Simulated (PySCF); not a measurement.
CAuClO, charge -1, doublet, geometry from GFN2-xTB of the parent Au(Cl)(CO) in its triplet state, not relaxed for this anion (such geometries of metal compounds can be far from the true shape) (the multiplicity is a formal guess) (core potentials on Au).

PySCF was given this input:
```python
from pyscf import gto, scf

mol = gto.M(
    atom='''
Au   -0.061355   -0.164237   -0.125663
Cl   -0.020097    2.000007   -1.036711
O     0.375340   -1.951087    2.201528
C     0.364330   -0.902782    1.656542
''',
    basis='def2-svp',
    ecp={'Au': 'def2-svp'},
    charge=-1,
    spin=1,
    verbose=4,
)

mf = scf.UHF(mol)
mf.kernel()
```

Question: What is the computed nuclear repulsion energy (HF/def2-SVP (PySCF))?

Answer: 179.5409 Eh

Question: Predict the number of basis functions from HF/def2-SVP.

Answer: 78

Question: Estimate the total energy that HF/def2-SVP returns for this input.

Answer: -1413.655046 Ry

Question: What is the computed Mulliken (on the basis functions themselves) charges in atom order (HF/def2-SVP)?

Answer: Au1 0.09, Cl2 -0.62, O3 -0.35, C4 -0.12

These values belong to the state on which the SCF converged, which isn't shown to be the lowest.
